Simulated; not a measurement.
The structure below was handed to an optimiser as a first guess. C2H8GaN (intended: SMILES C[N](C)[GaH2]), torsions set: H5-C1-N2-Ga4 = 60 deg, Ga4-N2-C3-H8 = 0 deg, C1-N2-Ga4-H11 = 120 deg.

```xyz
12

C      0.1300     1.4161    -0.2415
N      0.5063     0.1027     0.2701
C     -0.5978    -0.3386     1.1260
Ga     0.6950    -1.1347    -1.2415
H     -0.8176     1.3790    -0.7861
H      0.0184     2.1199     0.6176
H      0.9197     1.7794    -0.9474
H     -1.0681    -1.2425     0.7458
H     -1.3103     0.5091     1.2309
H     -0.1210    -0.5560     2.1188
H      2.1336    -1.8164    -1.4493
H     -0.4882    -2.2179    -1.4434
```
Charge 0, spin multiplicity 1.

Q: Describe the outcome of relaxing it with PBE0/def2-TZVP, restricted.

A: After 13 energy evaluations the energy has fallen by 31.4 kcal/mol and the intended bonds are there. The end point (C2v): minimum. The set torsions now read 120, 0, 0°.

Final geometry:
```xyz
12

C      0.3633     1.3424    -0.1741
N      0.0268    -0.0519    -0.0429
C     -0.9015    -0.3049     1.0289
Ga     0.7040    -1.3570    -1.1180
H     -0.5274     1.9559    -0.3749
H      0.8238     1.7352     0.7444
H      1.0677     1.4959    -0.9941
H     -1.1334    -1.3696     1.0979
H     -1.8470     0.2376     0.8811
H     -0.4953     0.0157     1.9996
H      1.6984    -0.8874    -2.2266
H      0.2207    -2.8119    -0.8211
```

Bonds are judged by distance (1.2 times the sum of covalent radii, 1.32 for bridging hydrogen, 1.5 where pieces are held stiffly; atoms across a flat four-ring of two O, N, S or halogen bridges, and doubly bridged s-block atoms, are not joined).
